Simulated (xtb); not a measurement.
digermane (H₆Ge₂), singlet, geometry from GFN2-xTB, atoms displaced at random by about 0.06 Å a coordinate; GFN2-xTB in xtb.

A correct input:

Here is a job for xtb.
```
$ xtb mol.xyz --gfn 2 --chrg 0 --uhf 0 --opt --json

# file mol.xyz
8

Ge    -1.19067851     0.05834089    -0.10787721
Ge     1.30318359    -0.14240080     0.06961736
H     -1.90221460    -0.81574297    -1.12184798
H     -1.54696783     1.56065787    -0.26936099
H     -1.81877806    -0.29981405     1.38529505
H      1.57639722    -1.50824657     0.48189439
H      1.97132046     0.85655452     0.82852269
H      1.74084707    -0.04611021    -1.37089883
```

It converges to -6.90146 Eh.

Edit:
```diff
-$ xtb mol.xyz --gfn 2 --chrg 0 --uhf 0 --opt --json
+$ xtb mol.xyz --gfn 2 --chrg 0 --uhf 0 --opt --iterations 3 --json
```

Problem. Predict the outcome of the edited job.

Solution. --iterations 3 is too few SCF cycles. The run doesn't converge: `-1- scf: Self consistent charge iterator did not converge`.

Edit:
```diff
-$ xtb mol.xyz --gfn 2 --chrg 0 --uhf 0 --opt --json
+$ xtb mol.xyz --gfn 2 --chrg 0 --uhf 0 --opt --solvent --json
```

Problem. Predict the outcome of the edited job.

Solution. An option is misspelt. The program ignores the option; the run is otherwise unchanged.

Edit:
```diff
-$ xtb mol.xyz --gfn 2 --chrg 0 --uhf 0 --opt --json
+$ xtb mol.xyz --gfn 3 --chrg 0 --uhf 0 --opt --json
```

Problem. Predict the outcome of the edited job.

Solution. --gfn 3 names no method. The program accepts it and gives the same energy as the correct input, -6.90146 Eh, so here the slip does no harm.
